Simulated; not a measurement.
The numbers below are computed, except where a source is named.
All-electron atom: Ra62+ in [Ar] 3d8.

Code: a radial shooting solver on a logarithmic mesh with Libxc functionals. Model: non-relativistic Kohn-Sham, LB94 model potential, spin-polarised, spherical densities, point nucleus; open shells are filled with parallel spins first (spin-orbit coupling, left out, can overturn this in heavy ions); relativity is left out, which matters for an element this heavy.

Energy parts (eV):
part                   energy
kinetic             533779.87
electron-nucleus  -1137928.23
Hartree              77480.24
(The LB94 potential has no energy functional, so no total or exchange-correlation energy is given.)

Orbitals (lengths in bohr, moments of r in powers of bohr):
orbital  occ.  eigenvalue (eV)      <r^2>
1s down     1        -95819.45  0.0003940
1s up       1        -95818.99  0.0003940
2s up       1        -19705.30   0.006019
2s down     1        -19702.61   0.006015
2p up       3        -19198.82   0.004419
2p down     3        -19197.91   0.004416
3s up       1        -7535.034    0.03444
3s down     1        -7524.128    0.03448
3p up       3        -7303.638    0.03124
3p down     3        -7291.928    0.03128
3d up       5        -6891.042    0.02335
3d down     3        -6879.087    0.02337
4s up       0        -3967.380     0.1198
4s down     0        -3963.426     0.1200
4p up       0        -3865.767     0.1159
4p down     0        -3861.696     0.1160

The highest occupied level is 3d down at -6879.1 eV. Spin moment in Bohr magnetons: 2. The spin density at the nucleus is -2.12 e/bohr^3 (1s 1.74, 2s -17.55, 3s 13.69).

Run time: the run behind this needed 0.2 s of wall time on one thread (processor not recorded).
